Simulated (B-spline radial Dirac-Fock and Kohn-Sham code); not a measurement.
Level of theory: multi-electron Dirac-Fock with separately optimised hole states, Breit and Lamb-shift corrections added in first order; an atomic code on a B-spline grid. Correlation energy is missing from these numbers.

Q: Identify the element and charge state from the binding energies below (tabulated ground configuration; the least bound level is included).

```csv
level,binding energy (eV)
1s,140316.2
2p1/2,30368.3
2p3/2,25121.8
3s,11585.3
3p1/2,11208.2
3p3/2,9886.3
3d,9204.4
```

A: Cf⁷²⁺: Z = 98 with 26 electrons, [Ar] 3d8. The hydrogen-like estimate √(E/Ry) = 101.6 for the K level lies 3.6 above Z (screening lowers it, relativity raises it); the outermost level, at 9204.4 eV, fixes the charge.

Q: Identify the element and charge state from the binding energies below (tabulated ground configuration; the least bound level is included).

| level | binding energy (eV) |
| --- | --- |
| L2 | 10651.1 |
| M1 | 3082.6 |
| M2 | 2856.4 |
| M4 | 2253.5 |
| N2 | 1023.4 |
| N5 | 795.0 |
| N6,7 | 613.0 |

A: Yb²²⁺: Z = 70 with 48 electrons, [Kr] 4d10 4f2.

Values without a named source are computed, but for edge energies of neutral atoms, which are taken from tables.
